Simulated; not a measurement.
Values are calculated unless marked as measured or tabulated.
Species: neutral darmstadtium. Configuration: [Rn] 5f14 6d9 7s1 (a chosen configuration; the ground configuration is not known).

Level of theory: non-relativistic Kohn-Sham, PBE, spin-polarised, spherical densities, point nucleus; open shells are filled with parallel spins first (spin-orbit coupling, left out, can overturn this in heavy ions); relativity is left out, which matters for an element this heavy (a radial shooting solver on a logarithmic mesh with Libxc functionals).

Energy parts (eV):
part                       energy
total                 -1067512.46
kinetic                1067333.95
electron-nucleus      -2531381.62
Hartree                 412416.64
exchange-correlation    -15881.43

Orbitals (lengths in bohr, moments of r in powers of bohr):
orbital  occ.  eigenvalue (eV)      <r^2>   <1/r>
1s up       1        -145588.3  0.0002517   109.4
1s down     1        -145588.3  0.0002517   109.4
2s up       1        -26184.63   0.003815   26.15
2s down     1        -26184.59   0.003815   26.15
2p up       3        -25483.32   0.002788   26.20
2p down     3        -25483.29   0.002788   26.20
3s up       1        -7004.741    0.02238   10.46
3s down     1        -7004.723    0.02238   10.46
3p up       3        -6647.787    0.02024   10.44
3p down     3        -6647.770    0.02024   10.44
3d up       5        -5980.407    0.01506   10.41
3d down     5        -5980.382    0.01506   10.41
4s up       1        -1948.299    0.09455   4.909
4s down     1        -1948.273    0.09454   4.909
4p up       3        -1773.161    0.09323   4.843
4p down     3        -1773.133    0.09323   4.843
4d up       5        -1443.940    0.08872   4.718
4d down     5        -1443.907    0.08872   4.718
4f up       7        -980.2089    0.07592   4.538
4f down     7        -980.1780    0.07592   4.538
5s up       1        -462.0714     0.3623   2.410
5s down     1        -462.0133     0.3623   2.410
5p up       3        -386.1721     0.3822   2.327
5p down     3        -386.1139     0.3822   2.327
5d up       5        -248.5663     0.4331   2.149
5d down     5        -248.5027     0.4330   2.149
5f up       7         -74.1421     0.5996   1.799
5f down     7         -74.0390     0.5985   1.800
6s up       1         -68.1446      1.655   1.068
6s down     1         -67.7047      1.650   1.070
6p up       3         -44.0756      1.998  0.9691
6p down     3         -43.5677      1.988  0.9714
6d up       5          -8.0552      4.048  0.6995
6d down     4          -7.3472      3.999  0.7040
7s up       1          -4.0425      15.63  0.3369
7s down     0          -3.2073      15.97  0.3334

The highest occupied level is 7s up at -4.043 eV. Summed over all electrons, <r^2> = 85.90 bohr^2, which gives a Langevin (diamagnetic) susceptibility term of -68 x 10^-6 cm^3/mol. Virial ratio -V/T = 2.00017. The electron density at the nucleus is 9.664e+05 e/bohr^3. The density falls to 0.001 e/bohr^3 at r = 4.61 bohr.

The calculation behind this took 0.38 s of wall time on one thread (processor not recorded).
